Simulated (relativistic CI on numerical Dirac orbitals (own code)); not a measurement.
# Calculated levels, Mt¹⁰⁺

These numbers are calculated, not measured: Dirac-Coulomb-Breit CI, orbitals from a KLI potential per configuration, model QED, unscaled Slater integrals (own radial code, finite nucleus).

CI space (outside the closed core [Xe] 4f14 5d10): 5f¹³6s²6p⁶, 5f¹⁴6s²6p⁵, 5f¹³6s²6p⁵6d, 5f¹⁴6s6p⁶, 5f¹³6s²6p⁵6f, 5f¹²6s²6p⁶6d, 5f¹³6s6p⁶6d, 5f¹³6s²6p⁵7s, 5f¹²6s²6p⁶5g, 5f¹²6s²6p⁶7s, 5f¹³6s²6p⁵6g, 5f¹³6s²6p⁵7p, 5f¹²6s²6p⁶7p, 5f¹³6s6p⁶6f, 5f¹³6s²6p⁵7d, 5f¹¹6s²6p⁶6d7p, 5f¹²6s²6p⁶7d, 5f¹³6s²6p⁵8s, 5f¹³6s²6p⁵5g, 5f¹⁴6p⁶6d. Double excitations out of closed p, d and f shells are left out; levels of such configurations are missing from the list, as are those of other unlisted configurations, and high levels can miss mixing partners.

The lowest level is 5f¹⁴6s²6p⁵ ²P°3/2, with 100 % of that term; Hund's rules for 5f¹⁴6s²6p⁵ give ²P° with J = 3/2, in agreement.

```csv
No.,Configuration,Term,J,E (cm⁻¹),%,Next component (%),Lifetime (s)
1,5f¹⁴6s²6p⁵,²P°,3/2,0,100,,
2,5f¹³6s²6p⁶,²F°,7/2,106197,100,,4.95e-03
3,5f¹³6s²6p⁶,²F°,5/2,145471,100,,8.89e-04
4,5f¹⁴6s²6p⁵,²P°,1/2,316988,100,,1.34e-06
5,5f¹³6s²6p⁵6d,⁴D,7/2,452963,60,22 ⁴F,8.79e-08
6,5f¹³6s²6p⁵6d,²G,7/2,463230,33,27 ⁴D,2.63e-08
7,5f¹³6s²6p⁵6d,⁴P,5/2,463608,45,23 ⁴D,2.18e-09
8,5f¹³6s²6p⁵6d,⁴G,9/2,465005,37,21 ²H,4.94e-09
9,5f¹³6s²6p⁵6d,²P,3/2,467277,41,19 ⁴S,3.98e-09
10,5f¹³6s²6p⁵6d,²F,5/2,470111,29,24 ²D,3.01e-08
11,5f¹³6s²6p⁵6d,²H,11/2,471548,36,32 ⁴H,2.78e-01
12,5f¹³6s²6p⁵6d,⁴D,7/2,472592,32,21 ⁴F,7.65e-08
13,5f¹³6s²6p⁵6d,²I,13/2,473178,48,41 ⁴I,3.54e-01
14,5f¹³6s²6p⁵6d,²G,9/2,476197,27,26 ²H,1.38e-07
15,5f¹³6s²6p⁵6d,⁴F,9/2,479200,49,25 ⁴G,3.86e-08
16,5f¹³6s²6p⁵6d,²S,1/2,480463,40,30 ²P,4.08e-09
17,5f¹³6s²6p⁵6d,⁴G,11/2,484119,41,31 ⁴H,2.41e-02
18,5f¹³6s²6p⁵6d,²G,7/2,489587,46,19 ²F,6.80e-09
19,5f¹³6s²6p⁵6d,⁴I,15/2,493439,100,,9.12e-03
20,5f¹³6s²6p⁵6d,²D,3/2,494368,38,26 ⁴D,6.11e-07
21,5f¹³6s²6p⁵6d,⁴G,5/2,495064,53,18 ⁴F,7.27e-09
22,5f¹³6s²6p⁵6d,²F,5/2,497381,48,13 ⁴G,4.52e-09
23,5f¹³6s²6p⁵6d,⁴H,13/2,498995,83,14 ²I,5.13e-03
24,5f¹³6s²6p⁵6d,²H,11/2,499346,53,36 ⁴G,2.53e-03
25,5f¹³6s²6p⁵6d,²D,5/2,500006,31,30 ²F,1.28e-09
26,5f¹³6s²6p⁵6d,⁴F,9/2,500027,47,25 ²G,2.78e-08
27,5f¹³6s²6p⁵6d,⁴D,3/2,500096,32,19 ⁴P,2.19e-09
28,5f¹³6s²6p⁵6d,⁴G,11/2,500850,60,29 ²H,2.61e-03
29,5f¹³6s²6p⁵6d,²F,7/2,501335,37,31 ⁴D,9.74e-09
30,5f¹³6s²6p⁵6d,²D,3/2,501572,45,27 ²P,1.57e-09
31,5f¹³6s²6p⁵6d,²D,5/2,502780,37,30 ⁴D,1.02e-09
32,5f¹³6s²6p⁵6d,⁴G,7/2,504366,37,29 ⁴H,3.49e-09
33,5f¹³6s²6p⁵6d,²P,1/2,505333,46,30 ⁴P,2.88e-10
34,5f¹³6s²6p⁵6d,⁴H,9/2,507913,30,27 ²G,1.02e-08
35,5f¹³6s²6p⁵6d,⁴G,5/2,509027,32,24 ²D,3.87e-09
36,5f¹³6s²6p⁵6d,⁴F,3/2,509884,30,29 ²D,2.72e-10
37,5f¹³6s²6p⁵6d,²F,7/2,509989,58,14 ⁴F,1.50e-08
38,5f¹³6s²6p⁵6d,²G,9/2,513732,55,24 ⁴F,7.81e-08
39,5f¹³6s²6p⁵6d,²P,1/2,516689,58,22 ⁴D,1.35e-08
40,5f¹³6s²6p⁵6d,²F,7/2,517430,33,25 ⁴G,5.22e-08
41,5f¹³6s²6p⁵6d,⁴H,13/2,518341,71,27 ²I,1.49e-03
42,5f¹³6s²6p⁵6d,²I,11/2,519235,50,31 ⁴I,7.32e-04
43,5f¹³6s²6p⁵6d,⁴D,1/2,523429,59,26 ²P,3.31e-10
44,5f¹³6s²6p⁵6d,²H,11/2,523435,51,42 ⁴G,1.34e-03
45,5f¹³6s²6p⁵6d,²F,7/2,525030,38,21 ⁴G,7.55e-09
46,5f¹³6s²6p⁵6d,²D,5/2,527053,42,20 ⁴G,3.94e-11
47,5f¹³6s²6p⁵6d,²P,3/2,527060,36,27 ²D,1.38e-10
48,5f¹³6s²6p⁵6d,²G,9/2,528004,48,31 ⁴F,3.96e-10
49,5f¹³6s²6p⁵6d,²D,5/2,528752,38,20 ⁴G,6.27e-11
50,5f¹³6s²6p⁵6d,⁴F,3/2,530754,30,27 ²D,5.26e-11
51,5f¹³6s²6p⁵6d,²F,7/2,531630,48,18 ²G,2.41e-10
52,5f¹³6s²6p⁵6d,⁴P,3/2,532762,29,26 ⁴D,3.63e-10
53,5f¹³6s²6p⁵6d,²G,9/2,532817,35,30 ⁴H,1.82e-09
54,5f¹³6s²6p⁵6d,²P,3/2,533351,44,27 ⁴F,2.03e-11
55,5f¹³6s²6p⁵6d,²D,5/2,533744,41,23 ²F,8.56e-11
56,5f¹³6s²6p⁵6d,²P,1/2,533834,35,23 ⁴D,5.17e-11
57,5f¹³6s²6p⁵6d,²H,11/2,537764,38,36 ⁴H,8.10e-04
58,5f¹³6s²6p⁵6d,²G,9/2,537916,31,30 ⁴G,1.84e-06
59,5f¹³6s²6p⁵6d,⁴D,5/2,539038,31,20 ²D,6.51e-11
60,5f¹³6s²6p⁵6d,⁴F,7/2,539114,39,17 ⁴D,8.39e-09
61,5f¹³6s²6p⁵6d,²P,1/2,539713,44,27 ⁴D,4.72e-11
62,5f¹³6s²6p⁵6d,²I,13/2,543759,61,30 ⁴I,5.69e-04
63,5f¹³6s²6p⁵6d,²D,3/2,544072,39,17 ²P,5.13e-11
64,5f¹³6s²6p⁵6d,²H,9/2,546450,32,28 ⁴G,1.42e-09
65,5f¹³6s²6p⁵6d,²F,5/2,551759,56,14 ⁴F,4.85e-10
66,5f¹³6s²6p⁵6d,²G,7/2,555777,50,17 ²F,1.65e-09
67,5f¹³6s²6p⁵6d,²G,9/2,555960,60,10 ²H,9.91e-12
68,5f¹³6s²6p⁵6d,²D,5/2,556907,65,9 ⁴D,7.15e-12
69,5f¹³6s²6p⁵6d,⁴P,1/2,558294,50,20 ²P,1.03e-10
70,5f¹³6s²6p⁵6d,²F,7/2,559668,52,15 ⁴G,1.15e-11
```

Energies count from the lowest computed level; ° marks odd parity; lifetimes are radiative, by E1, M1, E2, M2, E3 decay to levels of this space only.

The mean weight of the leading LS term, summed over parents, in these 70 levels is 48 %, and that of the leading jj configuration (from the same eigenvectors) 85 %, so jj coupling describes them better and the LS labels are nominal.

At this charge transitions that keep the count of f electrons are usually good to a few per cent. Levels and lines within the n = 5 or 6 shells can be off by up to 10 % or somewhat more, and those that change n by about 2 %, since core polarisation is missing. Levels that differ in their count of f electrons can be misplaced by several ten thousand cm⁻¹, since the correlation energy of f electrons is missing or only estimated; rates across such gaps can be off by orders of magnitude. The computed lowest level isn't the tabulated ground level, which NIST ASD gives as 5f13 2F°7/2; for such ions that label comes from theory and may be the wrong one.

LS names give the leading component of a level, which can be under half, so a name can repeat, a term be missing and a line seem to break the LS rules.

Cost: the run behind this needed 8.1 s on one thread of Intel Xeon Platinum 8375C (Ice Lake). The host was shared with other jobs, which can slow a run.
